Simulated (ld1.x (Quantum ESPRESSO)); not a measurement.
# Building the PAW potential for I (LDA (PZ), scalar-relativistic).

```
Element                 : I
Generator               : ld1.x (Quantum ESPRESSO) 7.5
Type                    : PAW
Functional              : LDA (PZ)
Relativity              : scalar-relativistic
Frozen core             : [Kr]
Valence charge          : 17
Reference configuration : 4d10 5s1.75 5p5.25
Partial waves           : 5s (bound): rcut 1.10, rcutus 1.35 bohr; 5s channel at 2.6 Ry: rcut 1.10, rcutus 1.35 bohr; 5p (bound): rcut 1.95, rcutus 2.40 bohr; 5p channel at 0.55 Ry: rcut 1.95, rcutus 2.40 bohr; 4d (bound): rcut 0.80, rcutus 1.00 bohr; 4d channel at -1.55 Ry: rcut 0.80, rcutus 1.00 bohr
Local potential         : all-electron potential smoothed inside 1.25 bohr (lloc = -2)
Core correction         : Bessel-smoothed model core inside 0.85 bohr
Augmentation charge     : PSQ, inside the norm-conserving radii
```

All-electron outer shells of the reference configuration (LDA (PZ), scalar-relativistic, ld1.x):

```json
{"shell": "4s", "level (eV)": "-180.50", "outermost node (bohr)": "0.37", "outermost maximum (bohr)": "0.68"}
{"shell": "4p", "level (eV)": "-127.68", "outermost node (bohr)": "0.37", "outermost maximum (bohr)": "0.72"}
{"shell": "4d", "level (eV)": "-50.66", "outermost node (bohr)": "0.35", "outermost maximum (bohr)": "0.78"}
{"shell": "5s", "level (eV)": "-17.84", "outermost node (bohr)": "0.88", "outermost maximum (bohr)": "1.70"}
{"shell": "5p", "level (eV)": "-7.38", "outermost node (bohr)": "0.96", "outermost maximum (bohr)": "2.02"}
```

Problem. Is a potential produced?

Solution. No. ld1.x (Quantum ESPRESSO) 7.5 stopped with "run_pseudo: Errors in PS-KS equation": the pseudo-atom solver did not find the valence states with the expected number of nodes, which is the usual sign of a ghost state. Before that it printed "Warning: n=1, l=0 expected 0 nodes, found 1".

Time and hardware: the run behind this lasted 0.75 s of wall time on one thread (processor not recorded).
